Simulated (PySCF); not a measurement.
Geometry (Å), atoms numbered from 1 in this order:
```xyz
9

Ni    0.039   -0.030   -0.135
C    -0.150    0.299    1.763
N    -0.268    0.499    2.908
C     1.783   -0.177   -0.443
O     2.917   -0.268   -0.624
C    -0.698    1.366   -0.949
O    -1.190    2.275   -1.457
C    -0.853   -1.533   -0.453
O    -1.447   -2.501   -0.637
```

Total charge -1.

Geometry: PBE0-D3(BJ)/def2-SVP; GIAO shifts from PySCF 2.14, gas phase, non-relativistic, averaged over equivalent atoms.

At B3LYP/pcSseg-1 (pcSseg-2 on Ni) (209 basis functions, 38 s wall time on 1 thread of an Arm Neoverse V1, shared host):
```tsv
atoms	δ (ppm)
C4/C6/C8	217.9
C2	141.6
N3	355.2
O5/O7/O9	397.5
```

Referencing at the same level of theory: TMS for 13C (179.24 ppm); 15N (263.54 ppm) against NH3; 17O (334.04 ppm) against H2O.

Question: Estimate the result of repeating the calculation with PBE/pcSseg-1 (pcSseg-2 on Ni).

Answer: 
```json
{"atoms": "C4/C6/C8", "δ at PBE/pcSseg-1 (pcSseg-2 on Ni)": "207.7", "change": "-10.2"}
{"atoms": "C2", "δ at PBE/pcSseg-1 (pcSseg-2 on Ni)": "133.6", "change": "-8.0"}
{"atoms": "N3", "δ at PBE/pcSseg-1 (pcSseg-2 on Ni)": "348.4", "change": "-6.8"}
{"atoms": "O5/O7/O9", "δ at PBE/pcSseg-1 (pcSseg-2 on Ni)": "390.6", "change": "-6.9"}
```

δ = σ(ref) − σ, references computed at the same level: 13C (180.03 ppm) vs TMS; NH3 for 15N (265.06 ppm); 17O (334.63 ppm) against H2O.

The largest change is at C4/C6/C8 (carbon bonded to Ni, O). Cost: 209 basis functions, 96 s wall time on 1 thread of an Arm Neoverse V1, shared host.

Unscaled 17O shifts of doubly bonded oxygen tend to come out too high, by tens of ppm or more. Experimental scales use liquid or dissolved standards, which lie at an offset from isolated NH3 (liquid NH3: subtract about 20 ppm) and H2O (liquid H2O: subtract about 36 ppm). Unscaled 15N shifts of sp2 nitrogen come out 20 to 40 ppm too high even then.
